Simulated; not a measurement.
`C#C[Si](F)(F)[GaH2]` + H–F → `[F][GaH2]` + `C#C[SiH](F)F` at 600 K and 1 bar (cleavage of the Ga–Si bond).

Program: an electronic-structure code. Geometries: PBE0-D4/def2-TZVP. ΔE: electronic, gas phase. CBS: MP2 limit from def2 TZ/QZ plus the TZ coupled-cluster correction, frozen cores. This one scheme is used for every species. For Ga outer-core shells are correlated without core-valence functions, which leaves a few kJ/mol of doubt a bond. Scalar relativity is left out up to krypton.

```json
{"species": "`C#C[Si](F)(F)[GaH2]`", "CCSD(T)/CBS energy (Eh)": "-2490.57883", "H − E (kJ/mol)": "173.5", "S (J/(mol·K))": "504.3"}
{"species": "H–F", "CCSD(T)/CBS energy (Eh)": "-100.39570", "H − E (kJ/mol)": "42.3", "S (J/(mol·K))": "194.0"}
{"species": "`[F][GaH2]`", "CCSD(T)/CBS energy (Eh)": "-2024.95631", "H − E (kJ/mol)": "68.4", "S (J/(mol·K))": "292.7"}
{"species": "`C#C[SiH](F)F`", "CCSD(T)/CBS energy (Eh)": "-566.05448", "H − E (kJ/mol)": "139.3", "S (J/(mol·K))": "390.9"}
```

H − E and S are ideal-gas, rigid-rotor, harmonic terms from PBE0-D4/def2-TZVP. 1 Eh = 2625.50 kJ/mol, R = 8.31446 J/(mol·K).

Q: By hand: ΔE, ΔH, ΔS and ΔG.

A: ΔE = (-2024.95631) + (-566.05448) − (-2490.57883) − (-100.39570) = -0.03626 Eh = -95.2 kJ/mol. Δ(H − E) = 68.4 + 139.3 − 173.5 − 42.3 = -8.1, so ΔH = -103.3 kJ/mol. ΔS = 292.7 + 390.9 − 504.3 − 194.0 = -14.7 J/(mol·K). ΔG = -103.3 − 600 × (-14.7)/1000 = -94.5 kJ/mol.

Q: By hand: the equilibrium constant, and the temperature at which ΔG would vanish if ΔH and ΔS stayed fixed.

A: log₁₀ K = −ΔG/(RT ln 10) = 8.2. ΔG = 0 at ΔH/ΔS = 7027 K, far beyond where these terms or the molecules hold.

The number of gas molecules stays the same, so ΔS is small and ΔH decides. A doubt of 5 kJ/mol in ΔE shifts log₁₀ K by 0.4 here. Modes under 60 cm⁻¹, often nearly free rotors, make the harmonic entropy too high. These are equilibria of isolated gas molecules and say nothing of rates. Largest T1 diagnostic: 0.014 (customary marks: 0.02 for closed shells, 0.045 for open ones).

Wall times of runs on species here (2 to 9 atoms): PBE0-D4/def2-TZVP relaxation (4 runs), 0.76 s to 1.7 min each; PBE0-D4/def2-TZVP vibrational analysis (4 runs), 1.2 s to 2.2 min each. They ran on 2 to 4 threads of Intel Xeon Platinum 8488C (where recorded). Some hosts were shared, and the program was a development build.
